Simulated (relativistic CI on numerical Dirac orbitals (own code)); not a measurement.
Energy levels of Bk XV

These numbers are calculated, not measured: Dirac-Coulomb-Breit CI, orbitals from a KLI potential per configuration, model QED (radiative potential, 1s self-energy scaled to tabulated hydrogen-like ionisation energies), unscaled Slater integrals (own radial code, finite nucleus).

CI space (outside the closed core [Xe] 4f14 5d10): 5f²6s²6p, 5f6s²6p², 5f³6s², 5f²6s6p², 5f²6s²6d, 5f⁴6s, 5f6s6p³, 5f³6s6p, 6s²6p²6d, 5f6s²6p6d, 5f²6s²6f, 6s²6p²7s, 6s²6p³, 6s6p⁴, 5f²6p³, 5f6p⁴, 5f6p³6d. Double excitations out of closed p, d and f shells are left out; levels of such configurations are missing from the list, as are those of other unlisted configurations, and high levels can miss mixing partners.

| No. | Configuration | Term | J | E (eV) | % | Landé g | jj configuration (%) |
| --- | --- | --- | --- | --- | --- | --- | --- |
| 1 | 5f6p²(1S) | ²F° | 5/2 | 0.0000 | 36 | 0.848 | 5f5/2 6p1/2^2 (96) |
| 2 | 5f6p²(1S) | ²F° | 7/2 | 2.5945 | 31 | 1.142 | 5f7/2 6p1/2^2 (94) |
| 3 | 5f²(3H)6p | ⁴I° | 9/2 | 5.1726 | 58 | 0.816 | 5f5/2^2 6p1/2 (98) |
| 4 | 5f²(3F)6p | ⁴G° | 5/2 | 7.0025 | 63 | 0.698 | 5f5/2^2 6p1/2 (85) |
| 5 | 5f²(3H)6p | ⁴H° | 7/2 | 7.0844 | 42 | 0.820 | 5f5/2^2 6p1/2 (90) |
| 6 | 5f²(3F)6p | ²D° | 3/2 | 7.4136 | 42 | 0.742 | 5f5/2^2 6p1/2 (82) |
| 7 | 5f²(3H)6p | ⁴I° | 11/2 | 7.8612 | 53 | 1.002 | 5f5/2 5f7/2 6p1/2 (98) |
| 8 | 5f²6s²6p | ²G° | 9/2 | 8.0146 | 26 | 1.033 | 5f5/2 5f7/2 6p1/2 (98) |
| 9 | 5f²(3F)6p | ⁴G° | 7/2 | 8.3175 | 42 | 1.039 | 5f5/2 5f7/2 6p1/2 (95) |
| 10 | 5f²(3F)6p | ⁴F° | 5/2 | 8.7268 | 33 | 1.142 | 5f5/2 5f7/2 6p1/2 (93) |
| 11 | 5f²(3H)6p | ⁴G° | 9/2 | 9.1251 | 26 | 1.062 | 5f5/2 5f7/2 6p1/2 (94) |
| 12 | 5f²(3H)6p | ⁴G° | 11/2 | 9.8254 | 52 | 1.188 | 5f7/2^2 6p1/2 (63) |
| 13 | 5f²(3H)6p | ²I° | 13/2 | 9.8797 | 37 | 1.100 | 5f5/2 5f7/2 6p1/2 (58) |
| 14 | 5f²(3F)6p | ²F° | 7/2 | 9.9576 | 36 | 1.123 | 5f5/2 5f7/2 6p1/2 (91) |
| 15 | 5f²(1D)6p | ²D° | 3/2 | 10.3060 | 27 | 1.278 | 5f5/2 5f7/2 6p1/2 (78) |
| 16 | 5f²(3P)6p | ⁴D° | 1/2 | 10.7262 | 53 | 0.637 | 5f5/2^2 6p1/2 (83) |
| 17 | 5f²(1G)6p | ²F° | 7/2 | 11.1200 | 33 | 1.200 | 5f7/2^2 6p1/2 (97) |
| 18 | 5f²(1D)6p | ²F° | 5/2 | 11.1709 | 34 | 1.074 | 5f5/2 5f7/2 6p1/2 (85) |
| 19 | 5f²(3P)6p | ⁴P° | 1/2 | 11.2320 | 45 | 1.753 | 5f5/2 5f7/2 6p1/2 (99) |
| 20 | 5f²(1G)6p | ²H° | 9/2 | 11.4432 | 32 | 1.075 | 5f7/2^2 6p1/2 (95) |
| 21 | 5f²(3P)6p | ⁴D° | 3/2 | 11.7405 | 57 | 1.215 | 5f5/2 5f7/2 6p1/2 (88) |
| 22 | 5f²(1I)6p | ²K° | 13/2 | 12.1848 | 49 | 1.014 | 5f7/2^2 6p1/2 (56) |
| 23 | 5f²(1I)6p | ²H° | 11/2 | 12.2602 | 48 | 1.021 | 5f5/2 5f7/2 6p1/2 (61) |
| 24 | 5f²(1D)6p | ²P° | 3/2 | 13.2060 | 28 | 1.456 | 5f7/2^2 6p1/2 (86) |
| 25 | 5f²(1D)6p | ²F° | 5/2 | 13.3453 | 30 | 1.142 | 5f7/2^2 6p1/2 (87) |
| 26 | 5f³6s² | ⁴I° | 9/2 | 14.2493 | 82 | 0.762 | 5f5/2^3 (80) |
| 27 | 5f³6s² | ⁴I° | 11/2 | 15.6467 | 94 | 0.971 | 5f5/2^2 5f7/2 (94) |
| 28 | 5f³6s² | ⁴F° | 3/2 | 16.6715 | 61 | 0.629 | 5f5/2^3 (67) |
| 29 | 5f³6s² | ⁴I° | 13/2 | 16.8759 | 92 | 1.094 | 5f5/2 5f7/2^2 (62) |
| 30 | 5f²(1S)6p | ²P° | 1/2 | 17.0651 | 69 | 0.655 | 5f7/2^2 6p1/2 (59) |
| 31 | 5f³6s² | ²H° | 9/2 | 17.2988 | 39 | 1.002 | 5f5/2^2 5f7/2 (76) |
| 32 | 6s²6p³ | ²P° | 3/2 | 17.5227 | 36 | 1.247 | 6p3/2 (78) |
| 33 | 5f³6s² | ⁴F° | 5/2 | 17.5601 | 65 | 0.947 | 5f5/2^2 5f7/2 (48) |
| 34 | 5f³6s² | ⁴I° | 15/2 | 17.8750 | 76 | 1.163 | 5f5/2 5f7/2^2 (48) |
| 35 | 5f³6s² | ²G° | 7/2 | 17.9871 | 46 | 1.045 | 5f5/2^2 5f7/2 (90) |
| 36 | 5f³6s² | ⁴G° | 5/2 | 17.9911 | 68 | 0.711 | 5f5/2^2 5f7/2 (63) |
| 37 | 5f³6s² | ⁴S° | 3/2 | 18.5849 | 48 | 1.596 | 5f5/2^2 5f7/2 (63) |
| 38 | 5f³6s² | ⁴G° | 7/2 | 18.5916 | 62 | 1.059 | 5f5/2^2 5f7/2 (77) |
| 39 | 5f³6s² | ⁴F° | 9/2 | 19.0936 | 62 | 1.205 | 5f5/2 5f7/2^2 (74) |
| 40 | 5f³6s² | ²H° | 11/2 | 19.1952 | 65 | 1.120 | 5f5/2 5f7/2^2 (65) |
| 41 | 5f³6s² | ²K° | 13/2 | 19.3147 | 87 | 0.951 | 5f5/2^2 5f7/2 (51) |
| 42 | 5f³6s² | ⁴S° | 3/2 | 19.5070 | 30 | 1.264 | 5f5/2 5f7/2^2 (41) |
| 43 | 5f³6s² | ²G° | 7/2 | 19.6668 | 45 | 1.017 | 5f5/2 5f7/2^2 (89) |
| 44 | 5f³6s² | ⁴G° | 9/2 | 19.8445 | 77 | 1.121 | 5f5/2 5f7/2^2 (77) |
| 45 | 5f³6s² | ⁴D° | 5/2 | 19.9817 | 35 | 1.173 | 5f5/2^2 5f7/2 (53) |
| 46 | 5f³6s² | ²L° | 15/2 | 19.9910 | 44 | 1.037 | 5f5/2^2 5f7/2 (60) |
| 47 | 5f³6s² | ⁴D° | 1/2 | 20.0467 | 56 | 0.292 | 5f5/2^2 5f7/2 (83) |
| 48 | 5f³6s² | ²H° | 11/2 | 20.5871 | 56 | 1.107 | 5f5/2^2 5f7/2 (51) |
| 49 | 5f³6s² | ²D° | 3/2 | 20.7304 | 36 | 1.086 | 5f5/2 5f7/2^2 (45) |
| 50 | 5f³6s² | ²D° | 5/2 | 20.7695 | 70 | 1.197 | 5f5/2 5f7/2^2 (80) |
| 51 | 5f³6s² | ²G° | 9/2 | 21.2357 | 38 | 1.080 | 5f7/2^3 (46) |
| 52 | 5f³6s² | ²I° | 11/2 | 21.2457 | 57 | 1.060 | 5f5/2 5f7/2^2 (72) |
| 53 | 5f6p²(3P) | ⁴G° | 7/2 | 21.5231 | 45 | 1.045 | 5f5/2 6p1/2 6p3/2 (72) |
| 54 | 5f6p²(3P) | ⁴G° | 5/2 | 21.5365 | 34 | 0.951 | 5f5/2 6p1/2 6p3/2 (77) |
| 55 | 5f³6s² | ²D° | 3/2 | 21.7401 | 44 | 1.014 | 5f5/2 5f7/2^2 (64) |
| 56 | 5f³6s² | ⁴D° | 7/2 | 21.7633 | 58 | 1.256 | 5f5/2 5f7/2^2 (46) |
| 57 | 5f³6s² | ²I° | 13/2 | 21.9376 | 93 | 1.071 | 5f5/2 5f7/2^2 (90) |
| 58 | 5f³6s² | ²P° | 1/2 | 21.9722 | 47 | 0.384 | 5f5/2 5f7/2^2 (84) |
| 59 | 5f³6s² | ²L° | 15/2 | 22.0125 | 53 | 1.004 | 5f7/2^3 (48) |
| 60 | 5f³6s² | ²H° | 9/2 | 22.1010 | 55 | 1.008 | 5f7/2^3 (45) |
| 61 | 5f³6s² | ²L° | 17/2 | 22.2134 | 100 | 1.058 | 5f5/2 5f7/2^2 (100) |
| 62 | 5f6p²(3P) | ⁴F° | 3/2 | 22.4198 | 60 | 0.654 | 5f5/2 6p1/2 6p3/2 (89) |
| 63 | 5f³6s² | ²F° | 5/2 | 22.5361 | 32 | 1.054 | 5f5/2 5f7/2^2 (65) |
| 64 | 5f³6s² | ²D° | 3/2 | 22.9936 | 52 | 1.025 | 5f7/2^3 (68) |
| 65 | 5f6p²(3P) | ⁴G° | 9/2 | 23.1911 | 43 | 1.073 | 5f5/2 6p1/2 6p3/2 (64) |
| 66 | 5f³6s² | ²H° | 11/2 | 23.3299 | 63 | 1.084 | 5f7/2^3 (67) |
| 67 | 5f6p²(3P) | ⁴D° | 7/2 | 23.3557 | 21 | 1.163 | 5f5/2 6p1/2 6p3/2 (54) |
| 68 | 5f6p²(1D) | ²F° | 5/2 | 23.7003 | 40 | 1.008 | 5f5/2 6p1/2 6p3/2 (62) |
| 69 | 5f³6s² | ²F° | 7/2 | 23.7916 | 54 | 1.144 | 5f5/2 5f7/2^2 (37) |
| 70 | 5f6p²(3P) | ⁴F° | 9/2 | 24.1619 | 36 | 1.181 | 5f7/2 6p1/2 6p3/2 (73) |

Energies count from the lowest computed level; ° marks odd parity. Percentages are summed over parent terms; the parents shown are those of the largest component, closed shells are left out there. Filled j subshells are mostly left out of the jj labels.

The mean weight of the leading LS term, summed over parents, in these 70 levels is 51 %, and that of the leading jj configuration (from the same eigenvectors) 74 %, so jj coupling describes them better and the LS labels are nominal.

At this charge transitions that keep the count of f electrons are usually good to a few per cent. Terms inside the open d or f shell come out 10 to 20 % too wide with unscaled integrals. Levels and lines within the n = 5 or 6 shells can be off by up to 10 % or somewhat more, and those that change n by about 2 %, since core polarisation is missing. Levels that differ in their count of f electrons can be misplaced by several ten thousand cm⁻¹, since the correlation energy of f electrons is missing or only estimated; rates across such gaps can be off by orders of magnitude. The computed lowest level isn't the tabulated ground level, which NIST ASD gives as 5f2 6p °; for such ions that label comes from theory and may be the wrong one.

LS names give the leading component of a level, which can be under half, so a name can repeat, a term be missing and a line seem to break the LS rules.

Run time: the calculation behind this needed 3.8 s on one thread of Intel Xeon Platinum 8259CL (Skylake/Cascade Lake). The host was shared, so the time is rough.
